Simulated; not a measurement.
Results of a calculation; reference values are marked as such.
Dispersion coefficients C6 (hartree bohr^6) between ground-configuration atoms and ions, from the Casimir-Polder integral (3/pi) of alpha_A(iw) alpha_B(iw). Level of theory: scalar-relativistic Kohn-Sham, LDA (Slater exchange, Perdew-Wang correlation), spin-polarised, spherical densities, finite nucleus; open shells are filled with parallel spins first (spin-orbit coupling, left out, can overturn this in heavy ions); Fermi nuclear charge, rms radius of each element as measured or else 0.836 A^(1/3) + 0.57 fm (a radial shooting solver on a logarithmic mesh with Libxc functionals). Response by self-consistent Sternheimer equations with the Hartree and adiabatic LDA kernel, the relativistic mass of each level held fixed and spin-orbit coupling left out. For heavy and open-shell atoms this level of theory can miss by tens of per cent.

C6,Ra,Pr+,Lr+,Rb,F,Db3+,Fm3+,S,Sn3+
Ra,4159,,,,,,,,
Pr+,1843,829.1,,,,,,,
Lr+,1280,596.5,466.9,,,,,,
Rb,3889,1683,1088,3894,,,,,
F,155.8,77.17,66.71,123.5,11.37,,,,
Db3+,372.0,184.5,159.3,296.4,27.29,66.38,,,
Fm3+,276.5,140.7,125.7,215.1,22.90,56.14,48.50,,
S,670.0,317.6,258.0,552.0,38.60,91.06,72.40,146.7,
Sn3+,292.9,142.9,120.7,236.5,19.82,47.92,39.89,68.61,35.00

Static polarisabilities (bohr^3): Ra ([Rn] 7s2) 218.4, Pr+ ([Xe] 4f3 6s1) 91.10, Lr+ ([Rn] 5f14 7s2) 45.87, Rb ([Kr] 5s1) 280.2, F ([He] 2s2 2p5) 4.212, Db3+ ([Rn] 5f14 6d2) 10.30, Fm3+ ([Rn] 5f11) 6.892, S ([Ne] 3s2 3p4) 21.26, Sn3+ ([Kr] 4d10 5s1) 8.583. The combination rule 2 Ca Cb / ((alpha_b/alpha_a) Ca + (alpha_a/alpha_b) Cb) gives 66.33 for F-Pr+, against 77.17 from the integral.

Cost: 9 timed runs behind this took 0.26 to 2 s of wall time each (median 1.4 s), on one thread (processor not recorded).
